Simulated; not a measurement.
Values are calculated unless marked as measured or tabulated.
O3+, configuration [He] 2s2 2p1. Code: a radial shooting solver on a logarithmic mesh with Libxc functionals. Model: non-relativistic Kohn-Sham, SOGGA, spin-unpolarised, spherical densities, point nucleus.

Normalised radial functions P(r) = r R(r), r in bohr:

| r | 1s | 2s |
|---|---|---|
| 0.01878 | 0.6965 | 0.1892 |
| 0.02083 | 0.7602 | 0.2064 |
| 0.02293 | 0.8229 | 0.2233 |
| 0.02525 | 0.8893 | 0.2411 |
| 0.02801 | 0.9653 | 0.2615 |
| 0.03083 | 1.0390 | 0.2811 |
| 0.03421 | 1.1223 | 0.3032 |
| 0.03766 | 1.2020 | 0.3241 |
| 0.04179 | 1.2907 | 0.3472 |
| 0.046 | 1.3741 | 0.3686 |
| 0.05104 | 1.4651 | 0.3916 |
| 0.05618 | 1.5485 | 0.4121 |
| 0.06234 | 1.6368 | 0.4330 |
| 0.06862 | 1.7148 | 0.4506 |
| 0.07614 | 1.7936 | 0.4669 |
| 0.08382 | 1.8592 | 0.4786 |
| 0.09226 | 1.9158 | 0.4864 |
| 0.1024 | 1.9647 | 0.4892 |
| 0.1127 | 1.9962 | 0.4855 |
| 0.125 | 2.0130 | 0.4735 |
| 0.1376 | 2.0106 | 0.4539 |
| 0.1527 | 1.9868 | 0.4223 |
| 0.1681 | 1.9440 | 0.3824 |
| 0.1865 | 1.8743 | 0.3266 |
| 0.2053 | 1.7889 | 0.2630 |
| 0.2278 | 1.6744 | 0.1805 |
| 0.2508 | 1.5507 | 0.0922 |
| 0.2761 | 1.4126 | -0.0073 |
| 0.3063 | 1.2509 | -0.1260 |
| 0.3372 | 1.0951 | -0.2438 |
| 0.3741 | 0.9249 | -0.3770 |
| 0.4118 | 0.7719 | -0.5017 |
| 0.457 | 0.6161 | -0.6343 |
| 0.503 | 0.4858 | -0.7497 |
| 0.5582 | 0.3624 | -0.8614 |
| 0.6144 | 0.2667 | -0.9469 |
| 0.6817 | 0.1832 | -1.0151 |
| 0.7504 | 0.1240 | -1.0516 |
| 0.8327 | 0.0771 | -1.0595 |
| 0.9166 | 0.0471 | -1.0367 |
| 1.009 | 0.0272 | -0.9861 |
| 1.119 | 0.0140 | -0.9036 |
| 1.232 | 0.0070 | -0.8071 |
| 1.367 | 0.0031 | -0.6882 |
| 1.505 | 0.0013 | -0.5729 |
| 1.67 | 0.0005 | -0.4506 |
| 1.838 | 0.0002 | -0.3464 |
| 2.04 | 0.0000 | -0.2482 |
| 2.245 | 0.0000 | -0.1736 |
| 2.491 | 0.0000 | -0.1110 |
| 2.743 | 0.0000 | -0.0691 |
| 3.043 | 0.0000 | -0.0385 |
| 3.35 | 0.0000 | -0.0209 |

1s: eigenvalue -584.08 eV, 0 radial nodes, <r> = 0.200 bohr, 90 % of the charge inside 0.357 bohr. 2s: eigenvalue -79.040 eV, 1 radial node at r = 0.274 bohr, <r> = 0.980 bohr, 90 % of the charge inside 1.52 bohr.

Timing: the run behind this took 0.05 s of wall time on one thread (processor not recorded).
